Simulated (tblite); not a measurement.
Parent: `[CH2:1]=[C:2]([C:3]#[N:4])[CH2:5][SiH3:6]` with C1–C2–C5–Si6 99°, C4H7NSi.

The geometries are computed with GFN2-xTB (gas phase). One conformer each, not checked by frequencies here.

| coordinate of the parent | value |
| --- | --- |
| C1=C2 | 1.333 Å |
| C2–C3 | 1.416 Å |
| C3≡N4 | 1.147 Å |
| C2–C5 | 1.491 Å |
| C5–Si6 | 1.917 Å |
| C1–C2–C3 | 119.6° |
| C1–C2–C5 | 124.9° |
| C3–C2–C5 | 115.4° |
| C2–C3–N4 | 178.9° |
| C2–C5–Si6 | 110.7° |

Q: How does the shared frame change in `[CH:1]#[C:2][SiH2:3][CH2:4][C:5](=[CH2:6])[C:7]#[N:8]` with C2–Si3–C4–C5 -60°, Si3–C4–C5–C6 98°, C6H7NSi? Atoms pair as C1 = C6, C2 = C5, C3 = C7, N4 = N8, C5 = C4, Si6 = Si3 (parent first).

A: 
| parent | relative | value in the relative | change |
| --- | --- | --- | --- |
| C1=C2 | C6=C5 | 1.333 Å | 0.000 |
| C2–C3 | C5–C7 | 1.416 Å | 0.000 |
| C3≡N4 | C7≡N8 | 1.147 Å | 0.000 |
| C2–C5 | C5–C4 | 1.491 Å | 0.000 |
| C5–Si6 | C4–Si3 | 1.921 Å | +0.004 |
| C1–C2–C3 | C6–C5–C7 | 119.7° | +0.1 |
| C1–C2–C5 | C6–C5–C4 | 124.9° | 0.0 |
| C3–C2–C5 | C7–C5–C4 | 115.4° | 0.0 |
| C2–C3–N4 | C5–C7–N8 | 178.6° | -0.3 |
| C2–C5–Si6 | C5–C4–Si3 | 110.6° | -0.1 |

Of the parent's bonds, C5–Si6 changes most (+0.004 Å). Bonds of the relative outside the shared frame: C1≡C2 1.203, C2–Si3 1.849 Å. Point group C1 → C1.

Time and hardware: of two timed runs behind this (GFN2-xTB geometry optimisation; inputs of 13 to 15 atoms), the shorter took 0.32 s of wall time and the longer 0.52 s, on one thread of Arm Neoverse V2. The hosts were shared with other jobs.
